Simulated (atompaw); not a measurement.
helium: PAW (atompaw) pseudisation with LDA (PW92), scalar-relativistic reference atom.

atompaw 4.2.0.5 input, output lines left out:

```
He 2
LDA-PW scalarrelativistic loggrid 1500 logderivrange -3 5 201
1 0 0 0 0 0
0 0 0
v
1
0.50 0.45 0.35 0.30
y
0.1
n
y
0.3
n
custom polynom vanderbiltortho sinc
bessel
0.50
0.50
0.50
```

Problem. Does the generator finish with these settings?

Solution. Yes, a potential is produced.

Problem. Estimate the cutoffs (Ry, on a coarse ladder) from which the occupation-weighted sum of valence levels, in a spherical-Bessel basis at the reference potential, stays within 10 and 1 mRy of its value at 400 Ry.

Solution. 110 Ry and 160 Ry.

Problem. Does the potential have ghost states?

Solution. No extra level below or beside the all-electron valence levels (s, p, d, f tested).

Problem. Is the overlap operator S = 1 + Σ q|β⟩⟨β| positive definite (Bessel basis up to 400 Ry)?

Solution. Yes: its lowest eigenvalue is 0.99 (s channel).

The atompaw run behind this took 0.33 s of wall time on one thread (processor not recorded).
